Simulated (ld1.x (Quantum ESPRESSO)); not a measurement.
## Transferability test, ultrasoft potential for iron (Fe)

iron (Fe), ultrasoft, made with ld1.x (Quantum ESPRESSO) 7.5 (LDA (PZ), scalar-relativistic). Core [Ne], reference 3s2 3p6 3d6 4s2 4p0. Waves: 3s (bound): rcut 1.20, rcutus 1.45 bohr; 4s (bound): rcut 1.20, rcutus 1.45 bohr; 3p (bound): rcut 1.20, rcutus 1.40 bohr; 4p (bound, empty): rcut 1.20, rcutus 1.40 bohr; 3d (bound): rcut 0.90, rcutus 1.25 bohr; 3d channel at 0.35 Ry: rcut 0.90, rcutus 1.25 bohr; 4f channel at -0.05 Ry: rcut 0.85, rcutus 1.00 bohr. Local part: all-electron potential smoothed inside 0.85 bohr (lloc = -2). Core correction: a·sin(br)/r model core inside 0.80 bohr. Augmentation charge: PSQ, inside the norm-conserving radii.

Energies are relative to the spin-unpolarised reference configuration 3s2 3p6 3d6 4s2 4p0; without spin polarisation the order of configurations can differ from experiment. Spin-polarised rows fill each open shell by Hund’s rule, majority spin first. The frozen-core shift is the all-electron ΔE with the core orbitals held at their reference shape minus the fully relaxed ΔE.

Its overlap operator is not positive definite in a basis up to 400 Ry (lowest eigenvalue p -0.67), so the file is unfit for use: the generalised eigenproblem breaks down once the basis is large enough, and its test numbers describe a broken file.

```
               valence configuration  charge  ΔE all-electron (eV)  error AE − PS (meV)  frozen-core shift (meV)
                 3s2 3p6 3d6 4s1 4p0      +1                 8.981                 -0.2                     +0.9
                 3s2 3p6 3d6 4s0 4p0      +2                25.473                 +1.0                     +2.3
                 3s2 3p6 3d5 4s0 4p0      +3                60.002                  +16                     -0.7
                 3s1 3p6 3d6 4s2 4p0      +1               101.394                  -27                      +14
                 3s2 3p6 3d7 4s0 4p0      +1                 6.859                  +19                     +4.4
                 3s2 3p6 3d6 4s1 4p1       0                 4.178                 -1.8                     +0.4
                 3s2 3p6 3d5 4s2 4p0      +1                14.476                  +29                     -3.0
3s2 3p6 3d6 4s2 4p0 (spin-polarised)       0                -3.389                 +382                     +5.9
3s2 3p6 3d6 4s1 4p0 (spin-polarised)      +1                 4.814                 +403                     +6.6
```

A variational frozen-core shift is positive and of second order in the change. This column holds negative values, so the frozen-core run of ld1.x carries numerical noise or an error of first order here, and the column gives no more than the rough size of the effect.

The ghost test of this file was not conclusive.

Timing: the run behind this took 3.7 s on one thread (processor not recorded).
